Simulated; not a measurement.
Compare A (`[SiH3]C1=CC1Br`) with its isomer B (`[SiH3]C#CCBr`).

Program: an electronic-structure code. Geometries: PBE0-D4/def2-TZVP. ΔE: electronic, gas phase. CBS: MP2 limit from def2 TZ/QZ plus the TZ coupled-cluster correction, frozen cores. Functionals use def2-TZVPP. B3LYP here is the variant with VWN-RPA as its local correlation; programs differ in this. For Br outer-core shells are correlated without core-valence functions, which leaves a few kJ/mol of doubt a bond. Scalar relativity is left out up to krypton.

A:

Z-matrix (Å, degrees):
```
Si
C 1 1.844
H 1 1.484 2 108.5
H 1 1.483 2 108.3 3 119.0
H 1 1.483 2 109.6 3 -120.3
C 2 1.306 1 152.9 3 125.4
C 2 1.484 1 144.9 3 -62.5
H 6 1.077 2 148.8 1 -1.2
Br 7 1.966 2 119.6 1 -69.0
H 7 1.084 2 123.8 1 73.2
```

B:

```xyz
10

Si    1.643   -1.092    1.141
C     0.366   -0.164    0.234
C    -0.484    0.448   -0.369
C    -1.487    1.187   -1.084
Br   -3.003    0.058   -1.589
H     1.056   -1.657    2.381
H     2.156   -2.191    0.287
H     2.755   -0.174    1.491
H    -1.904    1.990   -0.478
H    -1.098    1.596   -2.015
```

(1) Which isomer does CCSD(T)/CBS put lower? Give the gap. (An estimate is asked.)

(2) Give E(B) − E(A) in kJ/mol with HF/def2-TZVPP, r2SCAN-D4, PBE-D4, CCSD/def2-TZVPP, B3LYP-D4, MP2/def2-TZVPP, B2PLYP. (Best estimate.)

Largest T1 diagnostic: 0.010.

Results:

(1) Computed: B, by 74.5 kJ/mol.

(2) Computed: HF/def2-TZVPP -90.9, r2SCAN-D4 -60.2, PBE-D4 -53.8, CCSD/def2-TZVPP -79.5, B3LYP-D4 -72.8, MP2/def2-TZVPP -76.4, B2PLYP -80.6. None reverses the order clearly.

The D4 term adds +5.1 kJ/mol with B3LYP and +2.7 kJ/mol with PBE0; it sums over pairs of atoms, weighted by their polarisabilities, and B3LYP, whose exchange is more repulsive, gets the larger term. In def2-TZVPP, CCSD(T) changes the Hartree–Fock value by +13.2 kJ/mol (the triples alone add +1.8 kJ/mol) and MP2 changes it by +14.4 kJ/mol.

Wall-clock times of runs on species here (10 atoms): PBE-D4/def2-TZVPP single point (2 runs), 2.8 s each; PBE0-D4/def2-TZVPP single point (2 runs), 3.6 to 4.1 s each; r2SCAN-D4/def2-TZVPP single point (2 runs), 6 s each; B3LYP-D4/def2-TZVPP single point (2 runs), 6 to 6.5 s each; PBE0-D4/def2-TZVP relaxation (2 runs), 32 to 34 s each; CCSD(T)/def2-TZVPP single point (2 runs), 3.7 to 4.1 min each. They ran on 4 threads of Arm Neoverse V1 or Arm Neoverse V2. The hosts were shared with other jobs. The program was a development build.
